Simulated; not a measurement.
Reaction (cleavage of the Si–Si bond): `[SiH3][SiH2]I` + `OB(Cl)CF` → `FCB(Cl)O[SiH3]` + `[SiH3]I`

Program: an electronic-structure code. Geometries: PBE0-D4/def2-TZVP. ΔE: electronic, gas phase. CCSD(T)/CBS is the MP2 limit (def2-TZVPP, def2-QZVPP) plus CCSD(T) − MP2 in def2-TZVPP, frozen cores. Functionals use def2-TZVPP. B3LYP here is the variant with VWN-RPA as its local correlation; programs differ in this. def2 core potentials past Kr. For I outer-core shells are correlated without core-valence functions, which leaves a few kJ/mol of doubt a bond. Each species was taken in one conformer, which may not be the lowest.

```csv
level,ΔE (kJ/mol),difference from CCSD(T)/CBS
PBE-D4,-66.7,26.4
r2SCAN-D4,-85.9,7.2
ωB97M-V,-95.2,-2.1
PBE,-66.9,26.2
PBE0,-74.7,18.4
B3LYP,-93.9,-0.8
HF/def2-TZVPP,-120.0,-26.9
MP2/def2-TZVPP,-99.8,-6.7
SCS-MP2/def2-TZVPP,-105.0,-11.9
CCSD/def2-TZVPP,-96.6,-3.5
CCSD(T)/def2-TZVPP,-93.2,-0.1
HF/def2-QZVPP,-122.2,-29.1
SCS-MP2/def2-QZVPP,-105.5,-12.4
HF/CBS(def2),-122.5,-29.4
MP2/CBS(def2),-99.6,-6.5
CCSD/CBS(def2),-96.5,-3.4
CCSD(T)/CBS,-93.1,0
```

Largest T1 diagnostic among the species: 0.012.

In def2-TZVPP, CCSD(T) changes the Hartree–Fock value by +26.8 kJ/mol (the triples alone add +3.4 kJ/mol) and MP2 changes it by +20.2 kJ/mol. From PBE to PBE0 (25 % exact exchange), in def2-TZVPP and without D4, ΔE moves by −7.8 kJ/mol.

CCSD(T)/CBS has its own doubt, a few kJ/mol and more with outer-core shells, so smaller differences from it don't rank the levels.

Wall times of runs on species here (5 to 11 atoms): PBE-D4/def2-TZVPP single point (4 runs), 1.3 to 3.2 s each on 2 to 4 threads; B97M-V/def2-TZVPP single point (3 runs), 3.7 to 14 s each on 2 threads; MP2/def2-QZVPP single point (4 runs), 6.5 to 22 s each on 2 to 4 threads; PBE0-D4/def2-TZVP vibrational analysis (3 runs), 46 s to 2.3 min each on 2 threads. They ran on Arm Neoverse V1 or Arm Neoverse V2 (where recorded). Some hosts were shared, and the program was a development build.
